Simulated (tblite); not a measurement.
C3H8F2Si2 (charge -1 and doublet state).
SMILES with atom numbers: `[CH2-:1][C:2]([SiH2:3][SiH3:4])[CH:5]([F:6])[F:7]` (hydrogens: H8, H9 on C1; H10, H11 on Si3; H12, H13, H14 on Si4; H15 on C5)

Computed with GFN2-xTB (tblite), gas phase: L-BFGS steps from a force-field or distance-geometry start until the largest atomic force falls under 0.01 eV/Å.

Step 78: E = -640.5436 eV
```
atom  x, y, z in Å  |  force x, y, z in eV/Å
C1     -0.9938    1.4514   -0.5573    0.138   0.036   0.040
C2     -0.8965    0.2109    0.0660    0.115  -0.193  -0.116
Si3     0.6397   -0.5084    0.7563    0.004  -0.001   0.074
Si4     2.5284   -0.0911   -0.4824    0.034  -0.031  -0.010
C5     -2.1685   -0.5087    0.1659   -0.002  -0.069   0.095
F6     -2.9765   -0.0215    1.2208   -0.104  -0.135  -0.052
F7     -2.0947   -1.8511    0.4388    0.010   0.146  -0.013
H8     -0.1460    2.1045   -0.6380    0.080   0.029   0.012
H9     -1.9274    1.8080   -0.9507   -0.144   0.046  -0.127
H10     1.0312    0.0087    2.1448    0.020   0.002  -0.011
H11     0.4591   -1.9459    1.1001   -0.009   0.076  -0.033
H12     3.3249   -1.3374   -0.5568    0.043  -0.061   0.028
H13     2.4101    0.2621   -1.9015   -0.121   0.033  -0.099
H14     3.6129    0.8469   -0.0909   -0.029   0.039   0.096
H15    -2.8075   -0.4204   -0.7369   -0.035   0.084   0.118
```

Step 79: E = -640.5501 eV
```
atom  x, y, z in Å  |  force x, y, z in eV/Å
C1     -0.9843    1.4440   -0.5772    0.062   0.019   0.063
C2     -0.8970    0.2094    0.0646    0.024  -0.129  -0.163
Si3     0.6336   -0.5068    0.7718    0.083   0.052   0.002
Si4     2.5223   -0.0806   -0.4799    0.031  -0.106   0.068
C5     -2.1738   -0.4998    0.1701    0.002  -0.155   0.033
F6     -2.9397   -0.0778    1.2933   -0.044  -0.171  -0.260
F7     -2.0975   -1.8621    0.3601   -0.044   0.278  -0.018
H8     -0.1344    2.0949   -0.6543    0.062   0.025  -0.003
H9     -1.9173    1.7965   -0.9849   -0.038   0.027  -0.086
H10     1.0354    0.0082    2.1555    0.003   0.003  -0.009
H11     0.4470   -1.9426    1.1110   -0.009   0.056  -0.021
H12     3.3276   -1.3278   -0.5289    0.013  -0.014   0.024
H13     2.4030    0.2414   -1.9052   -0.117   0.040  -0.108
H14     3.6083    0.8652   -0.1016   -0.074   0.025   0.081
H15    -2.8377   -0.3541   -0.7163    0.045   0.051   0.395
```

Problem. Estimate the geometry and energy of step 80. (The exact step hangs on the optimiser's Hessian estimate; all steps are aligned on step 79, rigid shifts and turns removed.)

Solution. E = -640.5565 eV, largest force 0.264 eV/Å
```
atom  x, y, z in Å  |  force x, y, z in eV/Å
C1     -0.9750    1.4450   -0.5810   -0.029  -0.015   0.074
C2     -0.8969    0.2146    0.0775    0.054   0.027  -0.186
Si3     0.6312   -0.5015    0.7890    0.145   0.099  -0.113
Si4     2.5152   -0.0753   -0.4845   -0.012  -0.159   0.162
C5     -2.1754   -0.4932    0.1795    0.142  -0.078  -0.046
F6     -2.9485   -0.1072    1.2922   -0.157   0.094  -0.032
F7     -2.0992   -1.8461    0.3597    0.070  -0.203  -0.027
H8     -0.1211    2.0937   -0.6541    0.010  -0.003  -0.018
H9     -1.9020    1.7845   -1.0245    0.096  -0.006  -0.005
H10     1.0494   -0.0039    2.1706   -0.007   0.007   0.011
H11     0.4444   -1.9401    1.0992   -0.009   0.008   0.024
H12     3.3220   -1.3259   -0.5343   -0.017   0.034   0.007
H13     2.3734    0.2456   -1.9079   -0.078   0.047  -0.085
H14     3.6027    0.8671   -0.0950   -0.102   0.012   0.035
H15    -2.8246   -0.3494   -0.7084   -0.106   0.137   0.199
```

The energy changes by -0.0064 eV. The first-order estimate −F·Δx gives -0.0183 eV and the mean of the old and new forces, exact on a quadratic surface, -0.0062 eV. The step makes an angle of 71° with the force vector and moves no atom by more than 0.044 Å.

The cost below is that of the whole relaxation. On Arm Neoverse V2, one thread, on a shared host, this took 1.0 s of wall time.
